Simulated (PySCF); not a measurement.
Magnetic shielding above rings: a mixed set.

NICS is the negative of the GIAO shielding at a point without a nucleus: at the ring centre (0) and 1 Å above and below it (1); zz is the component along the ring normal. Level: GIAO PBE0/pcSseg-1 (PySCF, non-relativistic, gas phase) on the GFN2-xTB geometries, one conformer each. Atom numbers follow the mapped SMILES.

Question: Order these rings by mean NICS(1)zz, lowest (most negative) first (ppm).
A. ring C2–C3–C4–S5–C6–C7 in `[O:1]=[c:2]1[cH:3][cH:4][s:5][cH:6][cH:7]1`
B. ring C5–C6–C7–Si8 in `[CH3:1][NH:2][C:3](=[O:4])[C@H:5]1[CH2:6][CH2:7][SiH2:8]1`
C. ring C2–C3–C4–C5–C7–C8 in `[CH3:1][C:2]1=[CH:3][CH2:4][C@H:5]([F:6])[CH:7]=[CH:8]1`
D. ring C4–C5–C6–C7–C11–C12 in `[CH3:1][N:2]([CH3:3])[c:4]1[cH:5][cH:6][c:7]2[n-:8][n:9][n:10][c:11]2[cH:12]1` (charge -1)
E. ring C2–C3–C4–C5–C6–C7 in `[F:1][c:2]1[cH:3][cH:4][cH:5][cH:6][c:7]1[C:8]#[P:9]`
F. ring C5–C6–Si7–C8–C9 in `[F:1][C:2]([F:3])([F:4])[C:5]1=[CH:6][SiH2:7][CH:8]=[CH:9]1`
G. ring Si7–C8–C9–C10 in `[O:1]=[S:2](=[O:3])([OH:4])[CH2:5][O:6][SiH:7]1[CH2:8][CH2:9][CH2:10]1`

Answer: D (-27.3), E (-25.6), A (-6.3), F (0.7), G (2.6), C (4.2), B (5.7).

| SMILES | ring | NICS(0) | NICS(1) | NICS(1)zz | HOMA | rms pucker (Å) | ring atoms with four or more neighbours |
| --- | --- | --- | --- | --- | --- | --- | --- |
| CN(C)c1ccc2[n-]nnc2c1 | 6-membered carbocycle; formal bonds all aromatic | -10.1 | -11.4 | -27.3 | 0.87 | 0.00 | 0 |
| Fc1ccccc1C#P | 6-membered carbocycle; formal bonds all aromatic | -10.2 | -11.0 | -25.6 | 0.98 | 0.00 | 0 |
| O=c1ccscc1 | 6-membered ring with S; bonds drawn aromatic by RDKit's count | -0.8 | -4.0 | -6.3 | 0.24 | 0.00 | 0 |
| FC(F)(F)C1=C[SiH2]C=C1 | 5-membered ring with Si; formal bonds 2 double, 3 single | 0.7 | -2.0 | 0.7 | – | 0.00 | 1 |
| O=S(=O)(O)CO[SiH]1CCC1 | 4-membered ring with Si; formal bonds all single | -0.8 | -1.5 | 2.6 | – | 0.11 | 4 |
| CC1=CC[C@H](F)C=C1 | 6-membered carbocycle; formal bonds 2 double, 4 single | 1.6 | -1.4 | 4.2 | – | 0.15 | 2 |
| CNC(=O)[C@H]1CC[SiH2]1 | 4-membered ring with Si; formal bonds all single | 0.7 | -0.4 | 5.7 | – | 0.07 | 4 |

NICS(0) gives another order. The isotropic NICS(1) gives the same order. HOMA uses Krygowski's 1993 parameters; it is left out where a ring has a four-coordinate atom, a triple bond, no multiple bond or a kind of bond without parameters. NICS(1) and NICS(1)zz are means over the two faces.

Timing: 7 timed runs behind this (PBE0/pcSseg-1 NMR shielding; inputs of 11 to 21 atoms) took 14 s to 3.3 min of wall time each (median 28 s), on one thread of various AMD EPYC, Arm Neoverse and Intel Xeon processors (where recorded). Some hosts were shared with other jobs, which can slow a run.
